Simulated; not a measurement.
Input:

Input:
```yaml
crystal:
  periodic: [false, false, false]
  atoms:
    - {symbol: C, position_ang: [2.32392547, -0.13072028, 0.28627980]}
    - {symbol: C, position_ang: [0.98496526, -0.32276563, 0.21932476]}
    - {symbol: C, position_ang: [0.06429421, 0.65095086, -0.23198067]}
    - {symbol: C, position_ang: [-1.33674077, 0.49584399, -0.31884094]}
    - {symbol: C, position_ang: [-2.06812010, -0.60432030, 0.00935337]}
    - {symbol: H, position_ang: [2.99016038, -0.90565843, 0.63863426]}
    - {symbol: H, position_ang: [2.77196921, 0.80948181, -0.01235026]}
    - {symbol: H, position_ang: [0.59193334, -1.28493173, 0.53164738]}
    - {symbol: H, position_ang: [0.47594588, 1.60623471, -0.53987106]}
    - {symbol: H, position_ang: [-1.88135917, 1.35824258, -0.69077543]}
    - {symbol: H, position_ang: [-3.14333062, -0.60644307, -0.10015546]}
    - {symbol: H, position_ang: [-1.61526338, -1.51085775, 0.38805268]}
basis:
  gaussian:
    orbitals: def2-TZVPD
hamiltonian:
  xc: {name: wB97X-V}
magnetization: {spin_polarized: true, initial_magnetization: 1}
output: {forces: true}
```

Problem. Predict the final energy.

Solution. -194.67446 Eh (wB97X-V/def2-TZVPD). The basis has 248 functions.
